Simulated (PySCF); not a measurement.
Constitutional and geometric isomers with formula CH8Si3. All species are isolated molecules in the gas phase. One relaxed conformer stands for each flexible species; it need not be the lowest. Strings in code marks are SMILES. All members: neutral, multiplicity 1. Level: PBE0-D3(BJ)/def2-TZVP (PySCF), beside PBE-D3(BJ)/def2-TZVP // PBE0-D3(BJ)/def2-TZVP (PySCF) at the same geometries. 

```csv
species,"HOMO–LUMO gap, PBE (eV)","HOMO–LUMO gap, PBE0-D3(BJ) (eV)"
`[SiH2]=[SiH]C[SiH3]` (Si–Si–C–Si torsion 71°),2.46,3.94
`C[SiH2][SiH]=[SiH2]` (C–Si–Si–Si torsion 105°),2.54,4.03
`C/[SiH]=[SiH]\[SiH3]`,2.58,4.08
`C[Si](=[SiH2])[SiH3]`,2.63,4.14
`[SiH3]/C=[SiH]\[SiH3]`,3.14,4.84
`[SiH2]=C([SiH3])[SiH3]`,3.40,5.15
`[SiH3][Si@@H]1C[SiH2]1`,4.41,6.18
`C1[SiH2][SiH2][SiH2]1`,4.50,withheld
```

### Question
Fit y = a + b·x, y being the HOMO–LUMO gap at the first level, to the 7 complete rows by least squares, with x = the PBE value in eV. Give a, b and the rms residual, and predict the withheld value.

### Answer
Means of the 7 rows: x̄ = 3.0229, ȳ = 4.6229 eV. Σ(x − x̄)² = 2.9805 and Σ(x − x̄)(y − ȳ) = 3.4849, so b = 1.169 and a = ȳ − b·x̄ = 1.089 eV. The rms residual is 0.054 eV. At x = 4.5 the line gives 6.35 eV, outside the range of the fitted rows. The run for `C1[SiH2][SiH2][SiH2]1` gave 6.32 eV, so the line is off by 0.03 eV, within twice the rms residual.

Codes: PySCF.
